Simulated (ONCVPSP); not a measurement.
molybdenum: excitation energies, all-electron against ONCV

ONCVPSP 4.0.1 input, shortened (lines: element, Z, core and valence counts, functional; n l f; lmax; l rc ep ncon nbas qcut; lloc lpopt rc5 dvloc0; l nproj debl; icmod fcfact rcfact), LDA (Perdew-Wang 92), fully relativistic:

```
  Mo 42.00    6    3  -001012      upf
    1    0    2.00
    2    0    2.00
    2    1    6.00
    3    0    2.00
    3    1    6.00
    3    2   10.00
    4    0    2.00
    4    1    6.00
    4    2    4.50
    3
    0    1.10    0.00    4    8    5.50
    1    1.90    0.00    4    8    8.20
    2    2.10    0.00    4    8    6.20
    3    1.65    0.11    5    9    6.40
    4    5    1.00    1.00
    0    1    2.70
    1    2    2.00
    2    1    1.70
    3    2    1.60
    3    5.00    1.50
```

Open shells are filled in proportion to 2j + 1.

Energies are relative to the spin-unpolarised reference configuration 4s2 4p6 4d4.5; without spin polarisation the order of configurations can differ from experiment. Not all tests gave a result: 1 of 4 tests not solved or not reliable.

```csv
valence configuration,charge,ΔE all-electron (eV),error AE − PS (meV)
4s2 4p6 4d5,+1,-6.549,+0.1
4s2 4p6 4d4,+2,9.151,+0.6
4s2 4p6 4d5 5p1,0,-10.489,-0.2
```

Levels in the configuration 4s2 4p6 4d5:

| level | all-electron (eV) | pseudo (eV) |
| --- | --- | --- |
| 4s j=1/2 | -71.234 | -71.241 |
| 4p j=3/2 | -44.647 | -44.649 |
| 4p j=1/2 | -47.169 | -47.171 |
| 4d j=5/2 | -10.573 | -10.573 |
| 4d j=3/2 | -10.790 | -10.790 |

Note: ghosts flagged at negative energy: s at -30.3 eV; no localised positive-energy state flagged. A true bound ghost makes a file unfit for plane-wave use.

Run time: the ONCVPSP run behind this took 6 s of wall time on one thread (processor not recorded).
